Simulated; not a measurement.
(H2B-mu-NH2)2 (B₂N₂H₈). The state is a singlet with charge 0. Geometry relaxed at PBE-D4/def2-SVP.

Cartesian coordinates in Å:
```
B 0.363 0.970 0.411
H 0.679 1.915 -0.302
H 0.478 1.172 1.615
N 1.092 -0.392 -0.039
B -0.364 -0.970 -0.409
H -0.481 -1.180 -1.612
H -0.678 -1.912 0.310
N -1.091 0.393 0.036
H 1.581 -0.893 0.710
H 1.737 -0.300 -0.830
H -1.740 0.303 0.825
H -1.576 0.893 -0.715
```

(1) Estimate the harmonic wavenumbers at RKS PBE-D4/def2-SVP (unscaled). Is this a minimum?

Results:

(1) 89, 584, 610, 647, 708, 716, 767, 770, 791, 840, 942, 995, 1014, 1021, 1040, 1083, 1104, 1138, 1148, 1156, 1534, 1550, 2416, 2434, 2492, 2495, 3459, 3460, 3531, 3532 cm⁻¹. Yes, no mode is imaginary beyond noise. Zero-point energy 263.6 kJ/mol. Run time 37 s (4 threads of Arm Neoverse V1 on a shared host).
